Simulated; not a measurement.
No LXXVI, configuration [Ar] 3d9. Calculated with a radial shooting solver on a logarithmic mesh with Libxc functionals: scalar-relativistic Kohn-Sham, PBEsol, spin-unpolarised, spherical densities, finite nucleus; Fermi nuclear charge, rms radius 5.9 fm (estimated from 0.836 A^(1/3) + 0.57 fm).

Normalised radial functions P(r) = r R(r), r in bohr:

r              3p       4p
0.001257   0.0468   0.0294
0.001417   0.0564   0.0354
0.001598   0.0679   0.0426
0.001787   0.0806   0.0506
0.002015   0.0969   0.0608
0.002272   0.1165   0.0730
0.002541   0.1381   0.0866
0.002865   0.1655   0.1037
0.00323    0.1981   0.1241
0.003613   0.2339   0.1465
0.004074   0.2789   0.1747
0.004593   0.3318   0.2077
0.005138   0.3892   0.2436
0.005793   0.4604   0.2879
0.006531   0.5424   0.3389
0.007306   0.6295   0.3929
0.008237   0.7347   0.4580
0.009287   0.8522   0.5304
0.01039    0.9725   0.6041
0.01171    1.1112   0.6886
0.01321    1.2573   0.7767
0.01477    1.3965   0.8596
0.01665    1.5425   0.9446
0.01878    1.6768   1.0200
0.021      1.7815   1.0749
0.02368    1.8585   1.1083
0.0267     1.8836   1.1049
0.02986    1.8448   1.0585
0.03367    1.7201   0.9521
0.03796    1.4946   0.7786
0.04246    1.1840   0.5519
0.04788    0.7420   0.2421
0.05398    0.1959  -0.1246
0.06038   -0.3871  -0.4968
0.06808   -1.0536  -0.8916
0.07676   -1.7119  -1.2331
0.08585   -2.2641  -1.4526
0.0968    -2.7291  -1.5266
0.1091    -3.0101  -1.3890
0.1221    -3.0768  -1.0516
0.1376    -2.9354  -0.4828
0.1552    -2.6032   0.2388
0.1736    -2.1732   0.9584
0.1957    -1.6563   1.6567
0.2207    -1.1565   2.1570
0.2468    -0.7587   2.3679
0.2783    -0.4360   2.2984
0.3138    -0.2227   1.9729
0.3509    -0.1057   1.5332
0.3957    -0.0413   1.0363
0.4461    -0.0137   0.6129
0.499     -0.0041   0.3294
0.5626    -0.0009   0.1453
0.6344    -0.0002   0.0538
0.7096    0.0000   0.0179
0.8       0.0000   0.0045

3p: eigenvalue -11043.9 eV, 1 radial node at r = 0.0561 bohr, <r> = 0.129 bohr, 90 % of the charge inside 0.192 bohr. 4p (empty): eigenvalue -5779.2 eV, 2 radial nodes at r = 0.0519, 0.149 bohr, <r> = 0.254 bohr, 90 % of the charge inside 0.362 bohr.

Cost: the calculation behind this took 0.11 s of wall time on one thread (processor not recorded).
